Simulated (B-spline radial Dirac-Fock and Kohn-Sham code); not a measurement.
# Diagram lines of Mt⁷⁶⁺

System: meitnerium as Mt⁷⁶⁺ in the configuration 1s2 2s2 2p6 3s2 3p6 3d10 4s2 4p3 (predicted ground configuration).

The computed values come from a radial B-spline solver: relaxed Dirac-Fock hole states (ΔSCF) with Breit and QED corrections and a finite nucleus. A line energy is the difference of two single-hole energies; the list is a selection of electric-dipole transitions between resolved j subshells. Electron correlation is not included.

```
 line  energy (eV)  wavelength (Å)
  Kβ1     170868.8        0.072561
  Kα1     151876.1        0.081635
  Lβ3      29249.3         0.42389
  Lβ6      23746.2         0.52212
  Lα1      20086.7         0.61725
  Lα2      19672.9         0.63023
   Lℓ      16202.7         0.76521
M3-N1       4753.5          2.6083
```
